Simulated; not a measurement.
Consider the formal exchange of groups at the Si–Al bond: `CO[SiH2][AlH][CH3]` + fluoromethane → `CO[SiH2]CF` + `[CH3][AlH2]`.

Computed with an electronic-structure code on PBE0-D4/def2-TZVP structures; ΔE is electronic, products minus reactants. CBS: MP2 limit from def2 TZ/QZ plus the TZ coupled-cluster correction, frozen cores. This one scheme is used for every species. DFT in def2-TZVPP. B3LYP here is the variant with VWN-RPA as its local correlation; programs differ in this. Each species was taken in one conformer, which may not be the lowest.

`CO[SiH2][AlH][CH3]`:

Cartesian coordinates in Å:
```
C 1.266 -1.713 -0.291
O 1.207 -0.749 -1.311
Si -0.232 -0.041 -1.740
Al -1.250 1.260 0.104
C -0.411 1.357 1.868
H 0.855 -1.333 0.655
H 2.312 -1.977 -0.125
H 0.718 -2.623 -0.563
H -1.176 -1.096 -2.237
H 0.100 0.818 -2.912
H -2.628 2.020 -0.157
H -0.618 2.303 2.375
H 0.672 1.213 1.828
H -0.815 0.562 2.508
```

`CF`:

Cartesian coordinates in Å:
```
C -0.045 0.011 -0.039
F 0.974 -0.245 0.849
H -0.506 -0.933 -0.336
H 0.365 0.516 -0.917
H -0.787 0.651 0.443
```

`CO[SiH2]CF`:

```xyz
12

C    -1.201   -1.443    0.366
O    -1.213   -0.267   -0.416
Si   -0.276    1.038   -0.105
C     1.550    0.705   -0.461
F     2.041   -0.273    0.406
H    -2.053   -2.057    0.069
H    -1.292   -1.215    1.434
H    -0.281   -2.014    0.210
H    -0.400    1.440    1.324
H    -0.730    2.121   -1.013
H     1.703    0.353   -1.487
H     2.152    1.612   -0.327
```

`[CH3][AlH2]`:

```xyz
7

C     0.873   -0.065   -0.186
Al   -1.024    0.106    0.233
H     1.504   -0.044    0.706
H     1.054   -1.029   -0.678
H     1.221    0.708   -0.877
H    -1.594   -0.402    1.628
H    -2.034    0.727   -0.826
```

```tsv
level	ΔE (kJ/mol)	difference from CCSD(T)/CBS
B3LYP-D4	8.1	-1.0
ωB97M-V	-0.7	-9.8
B2PLYP	5.3	-3.8
PBE0	16.7	7.6
B3LYP	6.7	-2.4
HF/def2-QZVPP	-0.1	-9.2
MP2/def2-QZVPP	4.3	-4.8
SCS-MP2/def2-QZVPP	3.1	-6.0
MP2/CBS(def2)	4.2	-4.9
CCSD/CBS(def2)	7.8	-1.3
CCSD(T)/CBS	9.1	0
```

Largest T1 diagnostic among the species: 0.011.

In def2-TZVPP, CCSD(T) changes the Hartree–Fock value by +9.4 kJ/mol (the triples alone add +1.4 kJ/mol) and MP2 changes it by +4.5 kJ/mol.

CCSD(T)/CBS has its own doubt, a few kJ/mol and more with outer-core shells, so smaller differences from it don't rank the levels.

Wall-clock times of runs on species here (5 to 14 atoms): PBE0-D4/def2-TZVPP single point (4 runs), 0.55 to 4.8 s each on 2 to 4 threads; B97M-V/def2-TZVPP single point (2 runs), 2.6 to 4.2 s each on 2 threads; wB97M-V/def2-TZVPP single point (4 runs), 2.5 to 18 s each on 2 to 4 threads; PBE0-D4/def2-TZVP vibrational analysis (2 runs), 7.5 to 36 s each on 2 threads; MP2/def2-QZVPP single point (2 runs), 18 to 40 s each on 4 threads; CCSD(T)/def2-QZVPP single point (2 runs), 16 s to 6.2 min each on 2 threads. They ran on Arm Neoverse V1 or Arm Neoverse V2 (where recorded). Some hosts were shared, and the program was a development build.
